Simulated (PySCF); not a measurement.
Db⁹⁸⁺: ionisation energy

Db⁹⁸⁺ [He] 2s2 2p3 [2p1/2^2 2p3/2^1, M_J = 3/2] → Db⁹⁹⁺ [He] 2s2 2p2 [2p1/2^2, M_J = 0], as a difference of total energies. All numbers are calculated (PySCF 2.14, the two-component X2C-1e Hamiltonian, in an even-tempered Gaussian basis (16 s from 110 bohr⁻², ratio 2.4; 14 p from 140 bohr⁻², ratio 2.4; 5 d from 470 bohr⁻², ratio 2.6; 4 f from 700 bohr⁻², ratio 2.6)). Correlated levels: nothing frozen; the 26 highest virtual spinors dropped. "Screened" scales the spin-orbit matrix elements by Boettger's factors to mimic the two-electron term; Breit and QED terms are absent.

```
                    method  ionisation energy (eV)
           GHF (spin-free)                 37365.8
          GMP2 (spin-free)                 37366.6
 GHF (screened spin-orbit)                 35371.1
GMP2 (screened spin-orbit)                 35372.1
```

For this ion Breit and QED terms and the two-electron picture change, all absent here, outweigh the correlation shift from GHF to GMP2.

The spin-free rows relax to the high-spin LS determinant and lack the spin-orbit shift.

The labels give the starting determinants; with spin-orbit coupling the two ends relaxed to ⟨J²⟩ = 3.75, ⟨L²⟩ = 2.70, ⟨S²⟩ = 1.47 and ⟨J²⟩ = 0.00, ⟨L²⟩ = 1.33, ⟨S²⟩ = 1.33.

For comparison: 35300 ± 500 eV (theoretical estimate listed by NIST; NIST Atomic Spectra Database, ionization energies).
